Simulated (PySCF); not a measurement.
Species: Ag(C2H4)Cl, C2H4AgCl (singlet state).
Structure used (PBE0-D3(BJ)/def2-SVP), in Å, numbered top down from 1:
```
atom  x, y, z in Å
Ag1   -0.0100    0.0148   -1.3740
C2    -0.3815    0.5545    0.7916
C3     0.3914   -0.5690    0.7737
H4     0.0645    1.5499    0.8829
H5    -1.4707    0.4936    0.8830
H6    -0.0535   -1.5662    0.8502
H7     1.4817   -0.5099    0.8508
Cl8   -0.0220    0.0323   -3.6583
```

The closed-shell ground state was solved at several levels (PySCF, density fitting, gas phase). Atoms past krypton carry effective core potentials; spin–orbit coupling is left out.

| level | basis functions | total energy (Eh) | HOMO (eV) | LUMO (eV) | gap (eV) | dipole (D) |
| --- | --- | --- | --- | --- | --- | --- |
| wB97X-D/pcSseg-1 (def2-TZVP on Ag) | 118 | -685.8348 | -9.06 | -0.33 | 8.73 | 7.61 |
| B3LYP/def2-SVPD | 133 | -685.6895 | -7.02 | -2.29 | 4.73 | 7.31 |

Question: What might PBE0/pcSseg-1 (def2-TZVP on Ag) (118 basis functions) give for the same quantities?

Answer: Total energy -685.5590 Eh, HOMO -7.19 eV, LUMO -2.05 eV, gap 5.14 eV, dipole 7.36 D.

Question: Over all these levels, which gives the widest orbital gap and which the narrowest?

Answer: wB97X-D/pcSseg-1 (def2-TZVP on Ag) (range-separated hybrid) has the widest, 8.73 eV, and B3LYP/def2-SVPD (global hybrid, 20 % exact exchange) the narrowest, 4.73 eV. Functional and basis both differ between the two, so the spread mixes both effects.

Question: How far do the dipole and the HOMO energy spread over the levels?

Answer: The dipole runs from 7.31 to 7.61 D (mean 7.43 D) and the HOMO from -9.06 to -7.02 eV.

Note: wB97X-D ran without an empirical dispersion term, which enters the total energy and its gradient alone.

Wall times with 8 atoms in the input: PBE0/pcSseg-1 Ag:def2-TZVP NMR shielding, 9.3 s; wB97X-D/pcSseg-1 Ag:def2-TZVP NMR shielding, 12 s; TDDFT B3LYP/def2-SVPD, 12 s. They ran on one thread (processor not recorded). This isn't a like-for-like benchmark.
